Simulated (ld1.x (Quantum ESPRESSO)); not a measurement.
# Pseudopotential generation for I: ultrasoft, PBEsol, scalar-relativistic.

* Element: iodine
* Generator: ld1.x (Quantum ESPRESSO) 7.5
* Type: ultrasoft
* Functional: PBEsol
* Relativity: scalar-relativistic
* Frozen core: [Ar] 3d10 4s2
* Valence charge: 23
* Reference configuration: 4p6 4d10 5s2 5p5
* Partial waves: 5s (bound): rcut 1.30, rcutus 1.40 bohr; 5s channel at 0.25 Ry: rcut 1.30, rcutus 1.40 bohr; 4p (bound): rcut 1.20, rcutus 1.30 bohr; 5p (bound): rcut 1.20, rcutus 1.30 bohr; 4d (bound): rcut 1.00, rcutus 1.15 bohr; 4d channel at -2.4 Ry: rcut 1.00, rcutus 1.15 bohr
* Local potential: all-electron potential smoothed inside 0.95 bohr (lloc = -2)
* Core correction: none
* Augmentation charge: built from norm-conserving waves at rcut, not smoothed further

All-electron outer shells of the reference configuration (PBEsol, scalar-relativistic, ld1.x):

```json
{"shell": "3d", "level (eV)": "-605.91", "outermost node (bohr)": "–", "outermost maximum (bohr)": "0.23"}
{"shell": "4s", "level (eV)": "-180.33", "outermost node (bohr)": "0.37", "outermost maximum (bohr)": "0.68"}
{"shell": "4p", "level (eV)": "-127.38", "outermost node (bohr)": "0.37", "outermost maximum (bohr)": "0.72"}
{"shell": "4d", "level (eV)": "-50.21", "outermost node (bohr)": "0.35", "outermost maximum (bohr)": "0.78"}
{"shell": "5s", "level (eV)": "-17.45", "outermost node (bohr)": "0.88", "outermost maximum (bohr)": "1.70"}
{"shell": "5p", "level (eV)": "-7.10", "outermost node (bohr)": "0.96", "outermost maximum (bohr)": "2.02"}
```

(1) Does the generator finish with these settings?

## Answers

(1) No. ld1.x (Quantum ESPRESSO) 7.5 stopped with "chargeps: negative rho": the pseudo-density turned negative during the self-consistent test, most likely because a state had been found with a wrong node count and its wave set to zero before. Before that it printed "Warning: n=1, l=0 expected 0 nodes, found 1".

Timing: the calculation behind this lasted 0.47 s of wall time on one thread (processor not recorded).
